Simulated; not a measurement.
Values are calculated unless marked as measured or tabulated.
Species: Pa II. Configuration: [Rn] 5f2 7s2. Level of theory: scalar-relativistic Kohn-Sham, r2SCAN, spin-polarised, spherical densities, finite nucleus; open shells are filled with parallel spins first (spin-orbit coupling, left out, can overturn this in heavy ions); meta-GGA in the generalised Kohn-Sham scheme; Fermi nuclear charge, rms radius 5.6995 fm (a radial shooting solver on a logarithmic mesh with Libxc functionals).

Radial electron density D(r) = 4 pi r^2 rho(r):

| r (bohr) | D(r) (e/bohr) | spin D(r) |
|---|---|---|
| 0.002684 | 66.95 | 0.0000605 |
| 0.00315 | 78.02 | 0.0000673 |
| 0.003697 | 89.57 | 0.0000725 |
| 0.004338 | 101.1 | 0.0000746 |
| 0.005091 | 111.8 | 0.0000716 |
| 0.005974 | 120.9 | 0.0000613 |
| 0.006955 | 127.2 | 0.0000422 |
| 0.008162 | 130.7 | 0.00000959 |
| 0.009578 | 130.5 | -0.0000384 |
| 0.01124 | 127.1 | -0.000104 |
| 0.01319 | 121.7 | -0.000186 |
| 0.01548 | 116.8 | -0.000285 |
| 0.01816 | 115.3 | -0.000401 |
| 0.02115 | 119.6 | -0.000530 |
| 0.02482 | 131.2 | -0.000701 |
| 0.02912 | 148.4 | -0.000944 |
| 0.03417 | 166.1 | -0.00132 |
| 0.0401 | 177.1 | -0.00187 |
| 0.04706 | 176.2 | -0.00257 |
| 0.05479 | 164.6 | -0.00306 |
| 0.0643 | 148.6 | -0.00240 |
| 0.07545 | 140.6 | 0.00172 |
| 0.08854 | 147.7 | 0.0134 |
| 0.1039 | 163.6 | 0.0381 |
| 0.1219 | 171.1 | 0.0815 |
| 0.142 | 158.4 | 0.141 |
| 0.1666 | 129.5 | 0.217 |
| 0.1955 | 106.4 | 0.288 |
| 0.2294 | 105.6 | 0.326 |
| 0.2692 | 118.6 | 0.301 |
| 0.3159 | 121.0 | 0.208 |
| 0.3678 | 102.3 | 0.0871 |
| 0.4316 | 71.82 | -0.00326 |
| 0.5065 | 49.04 | 0.0289 |
| 0.5944 | 40.06 | 0.244 |
| 0.6975 | 36.89 | 0.634 |
| 0.8185 | 31.23 | 1.06 |
| 0.9605 | 23.03 | 1.39 |
| 1.118 | 16.35 | 1.52 |
| 1.312 | 12.08 | 1.42 |
| 1.54 | 9.437 | 1.16 |
| 1.807 | 6.979 | 0.820 |
| 2.121 | 4.559 | 0.515 |
| 2.489 | 2.695 | 0.298 |
| 2.897 | 1.650 | 0.166 |
| 3.4 | 1.094 | 0.0770 |
| 3.99 | 0.7509 | 0.0247 |
| 4.682 | 0.4534 | -0.0000519 |
| 5.494 | 0.2163 | -0.00650 |
| 6.448 | 0.07647 | -0.00451 |
| 7.506 | 0.02070 | -0.00184 |
| 8.809 | 0.003603 | -0.000475 |
| 10.34 | 0.0004122 | -0.0000741 |

D(r) has 4 maxima, at r = 0.00877, 0.0431, 0.120, 0.299 bohr, and minima at 0.0176, 0.0761, 0.212 bohr, inside which lie 1.84, 10.87, 30.03 electrons.

Run time: the run behind this took 0.32 s of wall time on one thread (processor not recorded).
